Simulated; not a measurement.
Input (B2PLYP/def2-TZVPD):

Input:
```yaml
crystal:
  periodic: [false, false, false]
  atoms:
    - {symbol: Mo, position_ang: [0.00000000, 0.00000000, 0.00000000]}
basis:
  gaussian:
    orbitals: def2-TZVPD
hamiltonian:
  xc: {name: B2PLYP}
total_charge: -1
magnetization: {spin_polarized: true, initial_magnetization: 5}
correlation: {electrons: outside_noble_gas}
scf: {lower_state_search: full}
```

Output:

```
Functional definition: B2PLYP
integrals: 0.01 GiB planned
241 factors; integrals over basis functions are off by at most 2.5e-4 eV
mean field: 0.10 GiB planned
mean field evaluation 1: about -1847.2579 eV, gradient 6.2e0 eV
mean field evaluation 2: about -1847.2584 eV, gradient 6.2e0 eV
mean field evaluation 4: about -1847.6175 eV, gradient 6.8e-1 eV
mean field evaluation 8: about -1847.6270 eV, gradient 2.6e-3 eV
mean field evaluation 16: about -1847.6095 eV, gradient 3.2e-1 eV
mean field evaluation 32: about -1847.6268 eV, gradient 2.0e-1 eV
mean field evaluation 64: about -1845.6141 eV, gradient 1.5e0 eV
mean field evaluation 96: about -1846.3424 eV, gradient 3.3e0 eV
mean field -1847.62701947 eV, -67.8990405990 hartree, gradient 8.4e-6 eV, S^2 8.782689; 7 other end points of the search recorded, 0 dependent functions left out
4 core orbitals not correlated
reference -1847.62710040 eV, -67.8990435731 hartree; 6, 1 occupied and 30, 35 virtual orbitals, 241 factors
second order -3.14251837 eV of doubles, -0.00000000 eV of singles
Total energy: -1848.47558036 eV, -67.9302246365 hartree
```
